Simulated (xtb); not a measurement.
C5H5In, triplet, at the geometry of the source list (GFN-xTB shapes and energies of metal compounds can be far from the true ones) (the spin is typed, not shown lowest).

Input for xtb:
```
$ xtb mol.xyz --gfn 1 --uhf 2 --json

# file mol.xyz
11

In     1.50180000     0.15170000    -1.54640000
C      0.36990000    -1.04090000     0.48350000
C     -0.63820000    -0.90110000    -0.48390000
C     -0.91920000     0.46900000    -0.62320000
C     -0.08390000     1.17480000     0.25720000
C      0.71380000     0.24120000     0.94120000
H      0.72700000    -1.97450000     0.89300000
H     -1.19070000    -1.70740000    -0.94410000
H     -1.72360000     0.89110000    -1.20750000
H     -0.13520000     2.23310000     0.46670000
H      1.37820000     0.46310000     1.76370000
```

### Question
What does this run give for the dipole moment, total energy, partial charges in atom order?

### Answer

The dipole moment comes out as 3.51 D, the total energy comes out as -14.5780 Eh and the partial charges in atom order is In1 0.31, C2 -0.08, C3 -0.07, C4 -0.08, C5 -0.08, C6 -0.07, H7 0.01, H8 0.01, H9 0.01, H10 0.01, H11 0.01.
